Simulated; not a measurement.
Values are calculated unless marked as measured or tabulated.
Correlation energies from several functionals, in hartree. Species: Ac+ [Rn] 7s2; Eu2+ [Xe] 4f7. Level of theory: non-relativistic Kohn-Sham, exchange-only LDA, spin-polarised, spherical densities, point nucleus (a radial shooting solver on a logarithmic mesh with Libxc functionals). Every spin shell is full or empty, so the densities are truly spherical. Functionals are evaluated on that one density, not self-consistently.

functional      Ac+     Eu2+
PW92        -9.2501  -6.1100
PZ          -9.2617  -6.1029
Wigner      -4.7465  -3.2194
Chachiyo    -9.1530  -6.0280
P86         -6.1468  -3.9356
revTPSS     -5.5052  -3.5228
SCAN        -5.5102  -3.5190
r2SCAN      -5.5306  -3.5353

Of two timed runs behind this, the shorter took 0.36 s of wall time and the longer 0.44 s, on one thread (processor not recorded).
